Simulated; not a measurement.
`N[SiH2][CH2][AlH2]` + H–F → `F[SiH2][CH2][AlH2]` + NH₃ at 500 K and 1 bar (ligand exchange at the Si–N bond).

Isolated molecules relaxed with PBE0-D4/def2-TZVP; ΔE leaves out vibrations. CCSD(T)/CBS adds triple-zeta CCSD(T) − MP2 to the extrapolated MP2 energy (def2 sets, frozen cores). This one scheme is used for every species. One conformer a species, not always the lowest.

```csv
species,CCSD(T)/CBS energy (Eh),H − E (kJ/mol),S (J/(mol·K))
`N[SiH2][CH2][AlH2]`,-628.68667,270.6,443.1
H–F,-100.39570,39.4,188.7
`F[SiH2][CH2][AlH2]`,-672.60811,203.4,415.5
NH₃,-56.50880,108.2,211.8
```

H − E and S are ideal-gas, rigid-rotor, harmonic terms from PBE0-D4/def2-TZVP, for one conformer and one mirror image of each species. 1 Eh = 2625.50 kJ/mol, R = 8.31446 J/(mol·K).

Problem. By hand: ΔE, ΔH, ΔS and ΔG.

Solution. ΔE = (-672.60811) + (-56.50880) − (-628.68667) − (-100.39570) = -0.03454 Eh = -90.7 kJ/mol. Δ(H − E) = 203.4 + 108.2 − 270.6 − 39.4 = 1.6, so ΔH = -89.1 kJ/mol. ΔS = 415.5 + 211.8 − 443.1 − 188.7 = -4.5 J/(mol·K). ΔG = -89.1 − 500 × (-4.5)/1000 = -86.8 kJ/mol.

Problem. By hand: the equilibrium constant, and the temperature at which ΔG would vanish if ΔH and ΔS stayed fixed.

Solution. log₁₀ K = −ΔG/(RT ln 10) = 9.1. ΔG = 0 at ΔH/ΔS = 19800 K, far beyond where these terms or the molecules hold.

The number of gas molecules stays the same, so ΔS is small and ΔH decides. A doubt of 5 kJ/mol in ΔE shifts log₁₀ K by 0.5 here. Other conformers and mirror images would add mixing entropy, several J/(mol·K) or more a flexible species. Modes under 60 cm⁻¹, often nearly free rotors, make the harmonic entropy too high. These are equilibria of isolated gas molecules and say nothing of rates. Largest T1 diagnostic: 0.011 (customary marks: 0.02 for closed shells, 0.045 for open ones).

Wall times of runs on species here (2 to 12 atoms): PBE0-D4/def2-TZVP relaxation (4 runs), 0.76 to 54 s each; PBE0-D4/def2-TZVP vibrational analysis (4 runs), 1.2 s to 2.9 min each. They ran on 2 to 4 threads of AMD EPYC 7R13 or Arm Neoverse V1 (where recorded). Some hosts were shared, so the times are rough. The program was a development build.
